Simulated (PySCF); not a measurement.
This script is equivalent to a calculation on Po²⁺ (polonium, charge +2).

```python
from pyscf import gto, scf, dft, mp, cc
import basis_set_exchange as bse
mol = gto.M(atom="Po 0 0 0", charge=2, spin=2, symmetry="D2h",
            basis=gto.basis.parse(bse.get_basis("ANO-RCC-VTZP", elements=["Po"], fmt="nwchem")),
            nucmod="G")
mf = dft.UKS(mol, xc="R2SCAN").sfx2c1e()
mf.irrep_nelec = {'Ag': (12, 12), 'B1g': (3, 3), 'B2g': (3, 3), 'B3g': (3, 3), 'Au': (1, 1), 'B1u': (7, 6), 'B2u': (7, 6), 'B3u': (6, 6)}
mf.kernel()
```

Task: What total energy does it give?

Result: -22196.00 hartree (calculated).

Task: Which occupied shell lies highest, and where?

Result: 6p α, at -22.297 eV.

Task: What is ⟨S²⟩, and what would a pure spin state give?

Result: 2.003, against 2.00.

Spin-orbit coupling is strong in this species (close to jj coupling), so the high-spin LS determinant is a model state, not a physical level.
